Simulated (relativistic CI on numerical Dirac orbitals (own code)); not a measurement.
Method of calculation: Dirac-Coulomb-Breit CI, orbitals from a KLI potential per configuration, QED by a radiative potential, unscaled Slater integrals (own radial code, finite nucleus).

CI space (outside the closed core [Ne]): 3s2 3p6 3d6, 3s2 3p5 3d7, 3s2 3p4 3d8, 3s 3p6 3d7, 3p6 3d8, 3s 3p5 3d8, 3s2 3p6 3d5 4s, 3s2 3p6 3d5 4p, 3s2 3p4 3d7 4s, 3s2 3p6 3d5 4d, 3s2 3p4 3d7 4p, 3s2 3p5 3d6 4s, 3s2 3p6 3d5 4f, 3s2 3p4 3d7 4d, 3s2 3p5 3d6 4p, 3s 3p5 3d7 4s, 3s2 3p6 3d4 4s2, 3s2 3p5 3d6 4d, 3s 3p6 3d6 4s, 3p6 3d7 4s, 3s2 3p6 3d5 5s, 3s2 3p5 3d5 4s2, 3p6 3d7 4d, 3s 3p6 3d5 4s2. Levels of other configurations are missing.

At this charge energies of transitions that change n are usually good to better than 1 %, and those within a shell (Δn = 0) to a few per cent.

Outline of the computed level scheme of Th LXVII. Lowest level of each configuration: 3s2 3p6 3d6 3F_4 at 0.000 eV; 3s2 3p5 3d7 5G°_6 at 590.320 eV.

Some strong electric-dipole decays among the lowest 45 levels: 3s2 3p5 3d7 3D°_3 → 3s2 3p6 3d6 3F_4 (4.3e+12 s⁻¹); 3s2 3p5 3d7 3F°_4 → 3s2 3p6 3d6 3F_4 (3.5e+12 s⁻¹); 3s2 3p5 3d7 3P°_1 → 3s2 3p6 3d6 3P_2 (2.9e+12 s⁻¹); 3s2 3p5 3d7 3P°_2 → 3s2 3p6 3d6 3P_2 (1.9e+12 s⁻¹); 3s2 3p5 3d7 3P°_1 → 3s2 3p6 3d6 3P_0 (1.8e+12 s⁻¹); 3s2 3p5 3d7 1P°_1 → 3s2 3p6 3d6 3P_2 (1.5e+12 s⁻¹); 3s2 3p5 3d7 3D°_3 → 3s2 3p6 3d6 3P_2 (1.1e+12 s⁻¹); 3s2 3p5 3d7 3G°_5 → 3s2 3p6 3d6 3F_4 (6.1e+11 s⁻¹).

LS names give the leading component of a level, which can be under half, so a name can repeat, a term be missing and a line seem to break the LS rules.

Run time: the run behind this took 16 s on one thread (processor not recorded).
